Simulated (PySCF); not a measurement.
Does the answer move with the share of exact exchange?

Compound: C3H7BrSi.
SMILES: `Br[SiH]1CCC1`

PySCF, def2-SVPD basis, density fitting, gas phase, PBE0-D3(BJ)/def2-SVP geometry; singlet excitations by full TDDFT with frozen cores, triplets by Tamm–Dancoff TDDFT and ionisation energies by ΔSCF, from the lowest of the holes tried. One functional is left out:

| functional | exact exchange (%) | HOMO energy (eV) | LUMO energy (eV) | lowest singlet excitation (eV) | lowest triplet excitation (eV) | dipole moment (D) | mean polarisability (au) | vertical ionisation energy (eV) |
| --- | --- | --- | --- | --- | --- | --- | --- | --- |
| LDA | 0 | -6.76 | -1.02 | 5.92 | 5.62 | 2.072 | 86.6 | 9.48 |
| PBE | 0 | -6.66 | -0.81 | 6.02 | 5.67 | 2.004 | 85.8 | 9.37 |
| B3LYP | 20 | -7.67 | -0.19 | 6.46 | 6.07 | 1.987 | 83.3 | 9.73 |
| BHandHLYP | 50 | -9.01 | 0.84 | 7.07 | 6.60 | 2.013 | 80.2 | 10.04 |

Problem. Predict the row of PBE0 (25 % exact exchange) by straight lines through the other rows, and check it.

Solution. 
```
                       property   line  computed  computed − line  B3LYP (20 %), for comparison
               HOMO energy (eV)  -7.87     -7.89            -0.02                         -7.67
               LUMO energy (eV)  -0.03      0.04            +0.07                         -0.19
 lowest singlet excitation (eV)   6.53      6.60            +0.07                          6.46
 lowest triplet excitation (eV)   6.13      6.16            +0.03                          6.07
              dipole moment (D)  2.015     2.037           +0.022                         1.987
       mean polarisability (au)   83.1      82.5             -0.6                          83.3
vertical ionisation energy (eV)   9.75      9.77            +0.02                          9.73
```

Wall time of the runs with 12 atoms in the input: TDDFT LDA/def2-SVPD, 72 s; TDDFT PBE0/def2-SVPD, 3.5 min; TDDFT B3LYP/def2-SVPD, 3.5 min; TDDFT BHandHLYP/def2-SVPD, 3.6 min; TDDFT PBE/def2-SVPD, 4 min. They ran on one thread of Arm Neoverse N1 or Arm Neoverse V2. This isn't a like-for-like benchmark. The hosts were shared with other jobs, which can slow a run.
